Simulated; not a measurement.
Program: an electronic-structure code.

input.yaml

```yaml
crystal:
  periodic: [false, false, false]
  atoms:
    - { symbol: F, position_ang: [-0.402459, -1.571668, 0.725974] }
    - { symbol: Si, position_ang: [0.422716, -0.310351, 0.044177] }
    - { symbol: F, position_ang: [0.511158, -0.699955, -1.56115] }
    - { symbol: S, position_ang: [-0.552311, 1.567488, 0.370447] }
    - { symbol: H, position_ang: [1.771482, -0.216845, 0.618604] }
    - { symbol: H, position_ang: [-1.708485, 1.167332, -0.244252] }
basis:
  gaussian: { orbitals: STO-3G }
hamiltonian:
  xc: pbe
  dispersion: d4
neb:
  order_check: false
  images: 4
  f_tol: 0.05
  max_iterations: 8
  climbing: false
  final_atoms:
    - { symbol: F, position_ang: [-0.21552921, -1.80815709, 0.71188307] }
    - { symbol: Si, position_ang: [0.23687039, -0.42513944, -0.0710536] }
    - { symbol: F, position_ang: [0.6866921, -0.93503316, -1.57711114] }
    - { symbol: S, position_ang: [-1.39082969, 0.97356439, -0.17632432] }
    - { symbol: H, position_ang: [1.39102588, 0.18197911, 0.61413799] }
    - { symbol: H, position_ang: [-0.66612846, 1.94878717, 0.452268] }
  initial_path:
    images:
      - { positions_ang: [[-0.402459, -1.571668, 0.725974], [0.422716, -0.310351, 0.044177], [0.511158, -0.699955, -1.56115], [-0.552311, 1.567488, 0.370447], [1.771482, -0.216845, 0.618604], [-1.708485, 1.167332, -0.244252]] }
      - { positions_ang: [[-0.2948172, -1.63745876, 0.78163892], [0.39059377, -0.34220036, 0.07340958], [0.39532905, -0.66583094, -1.52657839], [-0.67218059, 1.45026632, 0.47342519], [1.76148891, -0.17420827, 0.57107562], [-1.53831294, 1.30543302, -0.41917092]] }
      - { positions_ang: [[-0.1871754, -1.70324953, 0.83730384], [0.35847155, -0.37404973, 0.10264216], [0.27950011, -0.63170688, -1.49200678], [-0.79205018, 1.33304464, 0.57640338], [1.75149581, -0.13157154, 0.52354724], [-1.36814089, 1.44353404, -0.59408984]] }
      - { positions_ang: [[-0.14978945, -1.75054735, 0.83448566], [0.32130243, -0.39700741, 0.07959604], [0.31460693, -0.67872251, -1.49519901], [-0.95975392, 1.21425992, 0.46704911], [1.67540459, -0.05180672, 0.52265404], [-1.15966958, 1.59982507, -0.45478584]] }
      - { positions_ang: [[-0.18265933, -1.77935222, 0.77318436], [0.27908641, -0.41107343, 0.00427122], [0.50064951, -0.80687784, -1.53615508], [-1.1752918, 1.09391216, 0.1453624], [1.53321523, 0.0650862, 0.56839602], [-0.91289902, 1.77430612, -0.00125892]] }
      - { positions_ang: [[-0.21552921, -1.80815709, 0.71188307], [0.23687039, -0.42513944, -0.0710536], [0.6866921, -0.93503316, -1.57711114], [-1.39082969, 0.97356439, -0.17632432], [1.39102588, 0.18197911, 0.61413799], [-0.66612846, 1.94878717, 0.452268]] }
  spring: -5.0
```

Command:

```bash
$ dft run input.yaml --threads 1 --pin off --max-ram 2048MiB --backend cpu --events-out ev --progress --plain --runs-dir out
```

Problem. What happens when this is run?

Solution. The program refused the input.

```
Error: invalid value for `neb.spring`: must be finite and > 0; got -5 eV/Å²
```

Run time: the PBE-D4/STO-3G path search behind this (6 atoms in its input) lasted 0.02 s of wall time on one thread of Arm Neoverse V2. The host was shared, so the time is rough. The program was a development build.
